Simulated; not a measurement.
Gas-phase electronic energies from the program, PBE0-D4/def2-TZVP geometries. CCSD(T)/CBS adds triple-zeta CCSD(T) − MP2 to the extrapolated MP2 energy (def2 sets, frozen cores). This one scheme is used for every species. Each species was taken in one conformer, which may not be the lowest.

`C[SiH2]B(N)F` + `O[SiH3]` → `C[SiH2]O[SiH3]` + `NBF`  (cleavage of the Si–B bond)

```tsv
species	HF/CBS(def2) energy (Eh)
`C[SiH2]B(N)F`	-509.68787
`O[SiH3]`	-366.22576
`C[SiH2]O[SiH3]`	-695.46132
`NBF`	-180.51659
```

(1) Work out ΔE.

Largest T1 diagnostic among the species: 0.012.

Results:

(1) ΔE = (-695.46132) + (-180.51659) − (-509.68787) − (-366.22576) = -0.06428 Eh = -168.8 kJ/mol. CCSD(T)/CBS gives -138.7 kJ/mol.

From PBE to PBE0 (25 % exact exchange), in def2-TZVPP and without D4, ΔE moves by −9.8 kJ/mol. At CCSD(T), def2-SVP lies +6.7 kJ/mol from the extrapolated value and def2-TZVPP +1.0 kJ/mol. In def2-TZVPP, CCSD(T) changes the Hartree–Fock value by +28.0 kJ/mol (the triples alone add +4.0 kJ/mol) and MP2 changes it by +21.0 kJ/mol.

Wall times of runs on species here (6 to 12 atoms): PBE0-D4/def2-TZVPP single point (4 runs), 0.45 to 6.5 s each; PBE0-D4/def2-TZVP vibrational analysis (4 runs), 11 s to 6.1 min each. They ran on 2 to 4 threads of Intel Xeon Platinum 8375C (where recorded). Some hosts were shared, so the times are rough. The program was a development build.
